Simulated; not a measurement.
Problem. The mean radii <r> (bohr) of the occupied orbitals of an atom or ion are listed with their occupations. Calculated with a radial shooting solver on a logarithmic mesh with Libxc functionals: non-relativistic Kohn-Sham, r2SCAN, spin-unpolarised, spherical densities, point nucleus; meta-GGA in the generalised Kohn-Sham scheme.

orbital  occ.      <r>
1s          2  0.01780
2s          2  0.07474
2p          6  0.06311
3s          2   0.1872
3p          6   0.1780
3d         10   0.1550
4s          2   0.4057
4p          6   0.4074
4d         10   0.4090
4f         14   0.4091
5s          2   0.8732
5p          6   0.9223
5d          8    1.070
6s          2    2.014
6p          5    2.267

Name the element and its charge.

Solution. Z = 85, astatine, charge +2: At2+ in [Xe] 4f14 5d8 6s2 6p5. The 1s radius gives Z: for a bare nucleus <r> = 1.5/Z, 0.01765 bohr for Z = 85, and screening makes it slightly larger (0.01780 here). The occupations add up to 83, and the charge is Z minus that.

The calculation behind this needed 0.15 s of wall time on one thread (processor not recorded).
